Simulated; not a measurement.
Consider the formal loss of a carbene: `COCCOC(C)=O` → `COCCOC=O` + `[CH2]` (triplet).

Gas-phase electronic energies from the program, PBE0-D4/def2-TZVP geometries. CCSD(T)/CBS adds triple-zeta CCSD(T) − MP2 to the extrapolated MP2 energy (def2 sets, frozen cores). This one scheme is used for every species. DFT in def2-TZVPP. B3LYP here is the variant with VWN-RPA as its local correlation; programs differ in this. Triplets are unrestricted, without spin–orbit coupling. Each species was taken in one conformer, which may not be the lowest.

(1) Is it downhill or uphill in electronic energy at CCSD(T)/CBS, and by how much? (Estimate.)

(2) What do these levels give: PBE-D4, r2SCAN-D4, B3LYP-D4, B2PLYP, r2SCAN, PBE0, HF/def2-TZVPP, CCSD/def2-TZVPP, MP2/def2-QZVPP, SCS-MP2/def2-QZVPP, HF/CBS(def2), CCSD/CBS(def2)? (Best estimate.)

Largest T1 diagnostic among the species: 0.014.

## Answers

(1) Computed: Uphill: ΔE = +110.1 kcal/mol.

(2) The program gave: PBE-D4 110.5, r2SCAN-D4 104.7, B3LYP-D4 107.7, B2PLYP 107.6, r2SCAN 104.3, PBE0 108.4, HF/def2-TZVPP 76.8, CCSD/def2-TZVPP 104.8, MP2/def2-QZVPP 111.6, SCS-MP2/def2-QZVPP 112.2, HF/CBS(def2) 76.9, CCSD/CBS(def2) 107.7 kcal/mol.

From PBE to PBE0 (25 % exact exchange), in def2-TZVPP and without D4, ΔE moves by −1.1 kcal/mol. The D4 term adds +1.6 kcal/mol with B3LYP and +0.9 kcal/mol with PBE0; it sums over pairs of atoms, weighted by their polarisabilities, and B3LYP, whose exchange is more repulsive, gets the larger term.

Wall times of runs on species here (3 to 18 atoms): PBE0-D4/def2-TZVPP single point (3 runs), 0.5 to 2.4 s each on 2 threads, plus one NVIDIA H100 GPU for 2 of the runs; PBE0-D4/def2-TZVP relaxation (3 runs), 2.4 to 26 s each on 2 threads, plus one NVIDIA H100 GPU for 2 of the runs. The processor was AMD EPYC 7R13. The hosts and some GPUs were shared, and the program was a development build.
